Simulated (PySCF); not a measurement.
The aim was a calculation of Cl5Sb, charge +1, doublet, at a GFN2-xTB geometry (a state made from the parent by changing its charge; the spin is typed, not shown lowest) (all electrons, no relativity) with CAMB3LYP/STO-3G (PySCF).

PySCF was given this input:
```python
from pyscf import gto, scf, dft

mol = gto.M(
    atom='''
Sb    0.00000000    0.00000000   -0.00000000
Cl    1.95735331   -0.36105640   -1.22775017
Cl    0.31166305   -0.31375579    0.58914122
Cl   -1.03887682    1.04585262   -1.96380407
Cl   -1.68160858   -1.62498368    0.02418303
Cl   -0.27574473    1.98604007    1.20356714
''',
    basis='sto-3g',
    charge=1,
    spin=1,
    verbose=4,
)

mf = dft.UKS(mol)
mf.xc = 'camb3lyp'
mf.kernel()
```

The log (banner, timings and long lists left out):

```
PySCF version 2.14.0

[INPUT] verbose = 4
[INPUT] num. atoms = 6
[INPUT] num. electrons = 135
[INPUT] charge = 1
[INPUT] spin (= nelec alpha-beta = 2S) = 1
[INPUT] symmetry False subgroup None
[INPUT] Mole.unit = angstrom
[INPUT] Symbol           X                Y                Z      unit          X                Y                Z       unit  Magmom
[INPUT]  1 Sb     0.000000000000   0.000000000000   0.000000000000 AA    0.000000000000   0.000000000000   0.000000000000 Bohr   0.0
[INPUT]  2 Cl     1.957353310000  -0.361056400000  -1.227750170000 AA    3.698861684911  -0.682297711521  -2.320111570688 Bohr   0.0
[INPUT]  3 Cl     0.311663050000  -0.313755790000   0.589141220000 AA    0.588957807647  -0.592912513097   1.113315554492 Bohr   0.0
[INPUT]  4 Cl    -1.038876820000   1.045852620000  -1.963804070000 AA   -1.963192666959   1.976375018459  -3.711051854606 Bohr   0.0
[INPUT]  5 Cl    -1.681608580000  -1.624983680000   0.024183030000 AA   -3.177779664919  -3.070774112088   0.045699303562 Bohr   0.0
[INPUT]  6 Cl    -0.275744730000   1.986040070000   1.203567140000 AA   -0.521082019992   3.753071804712   2.274412267126 Bohr   0.0

nuclear repulsion = 1881.80726451111
number of shells = 36
number of NR pGTOs = 216
number of NR cGTOs = 72
basis = sto-3g
ecp = {}

******** <class 'pyscf.dft.uks.UKS'> ********
method = UKS
initial guess = minao
damping factor = 0
level_shift factor = 0
DIIS = <class 'pyscf.scf.diis.CDIIS'>
diis_start_cycle = 1
diis_space = 8
diis_damp = 0
SCF conv_tol = 1e-09
SCF conv_tol_grad = None
SCF max_cycles = 50
direct_scf = True
direct_scf_tol = 1e-13
number electrons alpha = 68  beta = 67
XC library pyscf.dft.libxc version 7.1.2
    S. Lehtola, C. Steigemann, M. J. T. Oliveira, and M. A. L. Marques,  SoftwareX 7, 1–5 (2018)
XC functionals = camb3lyp
    T. Yanai, D. P. Tew, and N. C. Handy,  Chem. Phys. Lett. 393, 51 (2004)
radial grids:
    Treutler-Ahlrichs [JCP 102, 346 (1995); DOI:10.1063/1.469408] (M4) radial grids

becke partition: Becke, JCP 88, 2547 (1988); DOI:10.1063/1.454033
pruning grids: <function nwchem_prune>
grids dens level: 3
symmetrized grids: False
atomic radii adjust function: <function treutler_atomic_radii_adjust>
small_rho_cutoff = 0
Set gradient conv threshold to 3.16228e-05
tot grids = 116360
init E= -8518.83758216266

cycle= 1 E= -8509.05334325944  delta_E= 9.78  |g|= 0.488  |ddm|= 8.65

cycle= 2 E= -8509.20832590187  delta_E= -0.155  |g|= 0.348  |ddm|= 6.82
cycle= 3 E= -8509.34568271342  delta_E= -0.137  |g|= 0.0248  |ddm|= 2.55
cycle= 4 E= -8509.34670804689  delta_E= -0.00103  |g|= 0.00915  |ddm|= 0.204
cycle= 5 E= -8509.34689915341  delta_E= -0.000191  |g|= 0.00304  |ddm|= 0.068
cycle= 6 E= -8509.34697129845  delta_E= -7.21e-05  |g|= 0.00187  |ddm|= 0.0685
cycle= 7 E= -8509.34701967513  delta_E= -4.84e-05  |g|= 0.00158  |ddm|= 0.0542
cycle= 8 E= -8509.34706695567  delta_E= -4.73e-05  |g|= 0.00156  |ddm|= 0.0527
cycle= 9 E= -8509.34713276846  delta_E= -6.58e-05  |g|= 0.00155  |ddm|= 0.0739
cycle= 10 E= -8509.34729469673  delta_E= -0.000162  |g|= 0.00156  |ddm|= 0.189
cycle= 11 E= -8509.34745729919  delta_E= -0.000163  |g|= 0.00149  |ddm|= 0.202
cycle= 12 E= -8509.34794362724  delta_E= -0.000486  |g|= 0.00336  |ddm|= 0.813
cycle= 13 E= -8509.34788075117  delta_E= 6.29e-05  |g|= 0.00228  |ddm|= 0.153
cycle= 14 E= -8509.34780884697  delta_E= 7.19e-05  |g|= 0.00475  |ddm|= 0.0921
cycle= 15 E= -8509.34697570367  delta_E= 0.000833  |g|= 0.0227  |ddm|= 1.57
cycle= 16 E= -8509.34755432327  delta_E= -0.000579  |g|= 0.0168  |ddm|= 0.0947
cycle= 17 E= -8509.34813097411  delta_E= -0.000577  |g|= 0.00678  |ddm|= 0.22
cycle= 18 E= -8509.34820783397  delta_E= -7.69e-05  |g|= 0.00362  |ddm|= 0.0415
cycle= 19 E= -8509.34823287169  delta_E= -2.5e-05  |g|= 0.0014  |ddm|= 0.0489
cycle= 20 E= -8509.34824380279  delta_E= -1.09e-05  |g|= 0.00103  |ddm|= 0.211
cycle= 21 E= -8509.34824628588  delta_E= -2.48e-06  |g|= 0.00025  |ddm|= 0.0144
cycle= 22 E= -8509.34824643939  delta_E= -1.54e-07  |g|= 3.34e-05  |ddm|= 0.00227
cycle= 23 E= -8509.34824644261  delta_E= -3.23e-09  |g|= 6.13e-06  |ddm|= 0.000523
cycle= 24 E= -8509.34824644355  delta_E= -9.4e-10  |g|= 4.77e-06  |ddm|= 0.00172
Extra cycle  E= -8509.34824644378  delta_E= -2.22e-10  |g|= 3.75e-06  |ddm|= 6.79e-05
converged SCF energy = -8509.34824644378  <S^2> = 0.76722012  2S+1 = 2.0171466
```

### Question
What went wrong, and how is it mended?

### Answer
Atom 3 was placed far too close to atom 1. The run ends without an error, but with the wrong result: -8509.34825 Eh against -8529.28777 Eh for the correct input (19.94 Eh). Signs: nuclear repulsion 1881.81 Eh in place of 1377.25 Eh; <S^2> 0.77 in place of 0.75. Mend: move it back to a bonding distance.
```diff
     atom='''
-Sb    0.00000000    0.00000000   -0.00000000
-Cl    1.95735331   -0.36105640   -1.22775017
-Cl    0.31166305   -0.31375579    0.58914122
-Cl   -1.03887682    1.04585262   -1.96380407
-Cl   -1.68160858   -1.62498368    0.02418303
-Cl   -0.27574473    1.98604007    1.20356714
+Sb    0.000000    0.000000   -0.000000
+Cl    1.957353   -0.361056   -1.227750
+Cl    1.038877   -1.045853    1.963804
+Cl   -1.038877    1.045853   -1.963804
+Cl   -1.681609   -1.624984    0.024183
+Cl   -0.275745    1.986040    1.203567
 ''',
```
